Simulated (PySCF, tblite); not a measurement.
Isomers of C7H9FOSi. All values are computed: GFN2-xTB (tblite) harmonic vibrations without scaling, gas phase. Against measured fundamentals such values can be off by several per cent, at times by over 20. Modes of hydrogen on silicon can be 10 to 20 % off. One conformer each.

Electronic energies: PBE0/pcSseg-1 single points on the GFN2-xTB geometries (PySCF, gas phase).

```tsv
SMILES	electronic energy, lowest = 0 (kcal/mol)
C=C1[C@@H](C#CC)[C@H]1O[SiH2]F	43.0
FCc1cccc(O[SiH3])c1	0.0
C=CCC1=C(F)C(=O)[SiH2]C1	42.1
```

Q: How do GFN2-xTB zero-point energies change the relative energies?

A: 
```csv
SMILES,ZPE (kcal/mol),of it from modes above 1550 cm⁻¹,electronic (kcal/mol),"with ZPE, lowest = 0 (kcal/mol)",lowest mode (cm⁻¹),rings
FCc1cccc(O[SiH3])c1,85.0,40.4,0.0,0.0,17,1
C=CCC1=C(F)C(=O)[SiH2]C1,85.1,44.1,42.1,42.2,16,1
C=C1[C@@H](C#CC)[C@H]1O[SiH2]F,84.4,43.1,43.0,42.3,12,1
```

The zero-point energies span 0.7 kcal/mol, from `C=C1[C@@H](C#CC)[C@H]1O[SiH2]F` to `C=CCC1=C(F)C(=O)[SiH2]C1`. The order is unchanged.

Q: And how do the electronic energies of GFN2-xTB itself compare?

A: `FCc1cccc(O[SiH3])c1` 0.0; `C=CCC1=C(F)C(=O)[SiH2]C1` 82.6; `C=C1[C@@H](C#CC)[C@H]1O[SiH2]F` 33.4 kcal/mol, lowest = 0. Against the energies above, taken from the same isomer `FCc1cccc(O[SiH3])c1`, the largest difference is 40.5 kcal/mol.

Wall time of the runs with 19 atoms in the input: PBE0/pcSseg-1 NMR shielding in PySCF (3 runs), 43 to 83 s each. They ran on one thread of various Arm Neoverse and Intel Xeon processors. Each time covers all that its run computed. The hosts were shared with other jobs, which can slow a run.
